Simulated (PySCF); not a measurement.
## Structure elucidation problem

The spectra below were simulated for a compound C$_{7}$H$_{14}$O$_{2}$Si.

¹H NMR (400 MHz, computed): δ 4.04 (m, 1H), 3.97 (m, 1H), 3.82 (m, 1H), 3.21 (m, 1H), 2.36 (s, 3H), 0.88 (m, 1H), 0.61 (m, 1H), 0.58 (m, 1H), 0.32 (m, 1H), 0.08 (m, 3H).

¹³C{¹H} NMR (computed): δ 217.8 (C), 85.5 (CH), 58.0 (CH), 30.1 (CH3), 8.6 (CH2), 7.1 (CH2), -9.2 (CH3).

Gas phase, one computed conformer, fast rotation and ring inversion assumed for equivalent nuclei, non-relativistic. Shieldings: GIAO PBE0/pcSseg-1; geometry from GFN2-xTB; PySCF 2.14.0 with density-fitted response routines.

Chemical shifts δ = σref − σ; TMS for ¹H (σ = 31.72 ppm) and ¹³C (σ = 186.93 ppm), all at this level.

Task: Deduce the structure.

Result: 
The formula gives 2 degrees of unsaturation (1 ring in the answer). 7 carbon signals for 7 carbons: no two carbons are equivalent. Carbon types of the structure: 1 × C, 2 × CH, 2 × CH2, 2 × CH3, leaving 2 H on heteroatoms. δC 217.8: ketone carbonyl carbon; the double bond to the heteroatom, with no lone-pair donor beside it, deshields it most. δC 85.5: sp3 CH bonded to O and Si, α to a carbonyl; deshielded by the electronegative neighbour. δC 30.1: methyl carbon α to a carbonyl; α to the electron-withdrawing carbonyl group. δC -9.2: methyl carbon bonded to Si; an electropositive neighbour leaves it electron-rich and shielded. δH 3.82: hydrogen on an sp3 CH bonded to O and Si, α to a carbonyl; its carbon carries O, an electronegative neighbour. δH 3.21, 0.88, 0.61, 0.58, 0.32: hydrogen on a three-membered-ring carbon. δH 2.36: hydrogen on a methyl carbon α to a carbonyl; α to C=O.

The compound is `InChI=1S/C7H14O2Si/c1-5(8)7(10-2)9-6-3-4-6/h6-7H,3-4,10H2,1-2H3/t7-/m0/s1`.

The shifts were computed for this structure.

Shifts are as computed. Against solution values, carbons near 30 ppm lie about +3 ppm off and those near 130 ppm about +5 ppm. Of 1309 compounds with measured shifts, 239 miss one by over three times the rms of a fit or turn the order of signals round; such compounds aren't used in these exercises. No couplings were computed; multiplicities are counted from neighbouring protons, with m where these are inequivalent, close in shift, in a saturated or five-membered ring or joined by F or P, and br s for small geminal =CH2 splittings.

Cost: the PBE0/pcSseg-1 NMR shielding run behind this (24 atoms in its input) took 1.8 min of wall time on one thread of Arm Neoverse N1, with a peak memory of 1.1 GiB. The host was shared with other jobs, which can slow a run.
